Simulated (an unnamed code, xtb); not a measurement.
One start relaxed at several levels (xtb for GFN2-xTB, else the unnamed code in def2-TZVP; the unnamed code runs restricted): C2H8Cl2Si2 (intended: SMILES C[C@@H]([SiH3])[SiH](Cl)Cl), force-field geometry of the drawing.

```xyz
14

C     -1.5544    -0.1151     0.0112
C     -0.1550     0.4716     0.1850
Si     0.7985    -0.4688     1.4970
Si     0.8034     0.4309    -1.4296
Cl    -0.1442     1.6499    -2.8445
Cl     0.9251    -1.5265    -2.1696
H     -1.5027    -1.1789    -0.3059
H     -2.1187     0.4608    -0.7526
H     -2.1142    -0.0539     0.9688
H     -0.2416     1.5294     0.5109
H      0.0754    -0.3924     2.7748
H      0.9330    -1.8773     1.0960
H      2.1336     0.1266     1.6556
H      2.1620     0.9435    -1.1970
```
Charge 0, spin multiplicity 1.

Bonds are judged by distance (1.2 times the sum of covalent radii, 1.32 for bridging hydrogen, 1.5 where pieces are held stiffly; atoms across a flat four-ring of two O, N, S or halogen bridges, and doubly bridged s-block atoms, are not joined).

```csv
level,first stationary point,lowering from it (kcal/mol),final structure,point group,Cl–Si bonds (Å),C–C bonds (Å),C–Si bonds (Å),lowest mode (cm⁻¹),"rough cost (core-s, shared machine)"
GFN2-xTB,minimum,0.0,same bonds,C1,2.019 to 2.024,1.534,1.904 to 1.913,35,-
PBE-D3(BJ),minimum,0.0,same bonds,C1,2.067 to 2.068,1.542,1.864 to 1.898,37,800
```

GFN2-xTB: Another start of this set ends 0.73 kcal/mol lower at this level (same bonds; that end against this one: another conformation, C–C–Si–Cl torsions 64/176° against 59/61°; C1).
